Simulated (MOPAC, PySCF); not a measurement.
C2H4N2, SMILES `N(/[H])=C\N=C` (C–N–C–N torsion 52°), neutral singlet in the gas phase. 

Z-matrix (Å, degrees):
```
C
N 1 1.2705
H 2 1.0202 1 110.02
N 1 1.3944 2 121.96 3 176.00
C 4 1.2660 1 118.72 2 52.27
H 5 1.0892 4 119.03 1 -176.26
H 5 1.0956 6 118.47 4 -179.95
H 1 1.0964 2 125.37 3 1.01
```
Charge 0, multiplicity 1.

All levels are single points at this geometry (r2SCAN-D4/def2-TZVP); Pople sets use spherical d functions. Orbital energies aren't observables, and empty levels follow the basis.

| level | HOMO (eV) | LUMO (eV) | gap (eV) | dipole (D) | vertical IE, Delta-SCF (eV) |
|---|---|---|---|---|---|
| r2SCAN-D4/def2-TZVP in PySCF | -6.66 | -2.21 | 4.44 | 1.63 | 9.86 |
| B3LYP/3-21G in PySCF | -6.86 | -0.97 | 5.90 | 1.75 | – |
| M06-2X/6-31G* in PySCF | -8.87 | 0.13 | 9.00 | 1.72 | – |
| SVWN5/6-31G* in PySCF | -6.08 | -2.21 | 3.87 | 1.61 | – |
| HF/STO-3G in PySCF | -8.83 | 6.52 | 15.35 | 1.71 | – |
| PM7 in MOPAC | -10.53 | -0.18 | 10.35 | 2.32 | – |
